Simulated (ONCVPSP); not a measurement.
## Building the ONCV potential for Lu (Z = 71) (LDA (Perdew-Wang 92), fully relativistic).

ONCVPSP 4.0.1 was run on this input:

```
# ATOM AND REFERENCE CONFIGURATION
# atsym  z   nc   nv     iexc    psfile
  Lu 71.00    9    5  -001012      upf
#
#   n    l    f
    1    0    2.00
    2    0    2.00
    2    1    6.00
    3    0    2.00
    3    1    6.00
    3    2   10.00
    4    0    2.00
    4    1    6.00
    4    2   10.00
    4    3   14.00
    5    0    2.00
    5    1    6.00
    5    2    1.00
    6    0    1.50
#
# PSEUDOPOTENTIAL AND OPTIMIZATION
# lmax
    3
#
#   l,   rc,      ep,       ncon, nbas, qcut
    0    1.95    0.00    4    8    5.90
    1    1.50    0.00    3    6    5.20
    2    0.55    0.00    3    7   19.20
    3    0.70    0.00    4    8   21.70
#
# LOCAL POTENTIAL
# lloc, lpopt,  rc(5),   dvloc0
    4    5    0.40    1.00
#
# VANDERBILT-KLEINMAN-BYLANDER PROJECTORs
# l, nproj, debl
    0    2    1.40
    1    1    0.80
    2    2    3.70
    3    1    3.60
#
# MODEL CORE CHARGE
# icmod, fcfact, rcfact
    3    5.75    1.60
#
# LOG DERIVATIVE ANALYSIS
# epsh1, epsh2, depsh
   -4.00    5.00    0.02
#
# OUTPUT GRID
# rlmax, drl
    6.00    0.01
#
# TEST CONFIGURATIONS
# ncnf
    4
# nvcnf
#   n    l    f
    5
    4    3   14.00
    5    0    2.00
    5    1    6.00
    5    2    1.00
    6    0    2.00
#
    5
    4    3   14.00
    5    0    2.00
    5    1    6.00
    5    2    1.00
    6    0    1.00
#
    5
    4    3   14.00
    5    0    2.00
    5    1    6.00
    5    2    1.00
    6    0    0.00
#
    5
    4    3   14.00
    5    0    2.00
    5    1    6.00
    5    2    1.50
    6    0    1.50
#
```

Command:

```bash
oncvpspr.x < Lu.dat > Lu.out
```

The program printed (shortened: citation, most of the input echo, consistency checks and plot data are left out):

```
[... start of the log left out ...]
         0.00100     0.02721      221.33
         0.00010     0.00272      393.57
         0.00001     0.00027      676.26

Calculating optimized projector #   1

 for l=   3

    Fraction of norm inside rc  0.595318
    Optimizing pswf for qcut=  21.73 a_B^-1,  ecut= 235.99 Ha
    Residual kinetic energy error=  3.25D-04 Ha

    Energy error per electron        Cutoff
         Ha          eV             Ha
         0.01000     0.27211      197.23
         0.00100     0.02721      222.03
         0.00010     0.00272      399.55
         0.00001     0.00027      666.29

Construct Vanderbilt / Kleinmman-Bylander projectors

B matrix Hermiticity error, ll=  0  kap= -1
   1   2    2.2737D-04

  Orthonormal projector coefficients  4.8962E+01  1.6186E+00

B matrix Hermiticity error, ll=  2  kap= -3
   1   2    2.3176D-04

  Orthonormal projector coefficients  4.1627E+01  6.2861E+00

B matrix Hermiticity error, ll=  2  kap=  2
   1   2    2.4648D-04

  Orthonormal projector coefficients  4.1368E+01  6.2407E+00
oncvpsp_r: lschvkbb convergence ERROR, n= 3  l= 2
```

The run stopped because the bound-state solver with the separable projectors failed.

The run took about 2.9 s on one core of a shared server CPU.
